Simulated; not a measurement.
Isolated molecules relaxed with PBE0-D4/def2-TZVP; ΔE leaves out vibrations. CCSD(T)/CBS adds triple-zeta CCSD(T) − MP2 to the extrapolated MP2 energy (def2 sets, frozen cores). This one scheme is used for every species. DFT in def2-TZVPP. One conformer a species, not always the lowest.

`C=C=C([SiH3])Cl` + NH₃ → `C=C=C(N)[SiH3]` + HCl  (substitution at a C–Cl bond)

`C=C=C([SiH3])Cl`:

```xyz
10

C    -1.194   -0.967    1.614
C    -0.263   -0.698    0.748
C     0.637   -0.381   -0.134
Si    0.508    1.109   -1.251
Cl    2.069   -1.365   -0.334
H    -2.036   -1.601    1.354
H    -1.152   -0.573    2.624
H     1.673    1.998   -1.017
H    -0.757    1.817   -0.937
H     0.516    0.661   -2.666
```

NH₃:

Z-matrix (Å, degrees):
```
N
H 1 1.013
H 1 1.013 2 107.1
H 1 1.013 2 107.1 3 -114.5
```

`C=C=C(N)[SiH3]`:

Cartesian coordinates in Å:
```
C 2.291 -0.010 0.485
C 1.002 0.131 0.369
C -0.288 0.263 0.192
N -1.101 1.202 0.849
Si -1.064 -0.772 -1.162
H 2.727 -0.739 1.164
H 2.984 0.598 -0.091
H -2.020 0.852 1.075
H -0.667 1.617 1.661
H -2.297 -1.417 -0.628
H -1.466 0.081 -2.312
H -0.100 -1.806 -1.600
```

HCl:

Z-matrix (Å, degrees):
```
Cl
H 1 1.279
```

```
             level  ΔE (eV)
         r2SCAN-D4    -0.01
           PBE0-D4    -0.04
           ωB97X-V    -0.02
CCSD(T)/def2-TZVPP     0.00
```

Q: What does CCSD(T)/CBS give? (An estimate is asked.)

A: the program gave: +0.03 eV. The listed levels differ from it by -0.04, -0.07, -0.05, -0.03 eV.

Largest T1 diagnostic among the species: 0.013.

CCSD(T)/CBS has its own doubt, a few kJ/mol and more with outer-core shells, so smaller differences from it don't rank the levels.

Wall-clock times of runs on species here (2 to 12 atoms): PBE0-D4/def2-TZVPP single point (4 runs), 0.2 to 2.4 s each; wB97X-V/def2-TZVPP single point (4 runs), 0.6 to 6 s each; PBE0-D4/def2-TZVP vibrational analysis (3 runs), 1.5 to 60 s each; CCSD(T)/def2-TZVPP single point (4 runs), 0.25 to 81 s each. They ran on 2 to 4 threads of various AMD EPYC and Arm Neoverse processors (where recorded). Some hosts were shared, so the times are rough. The program was a development build.
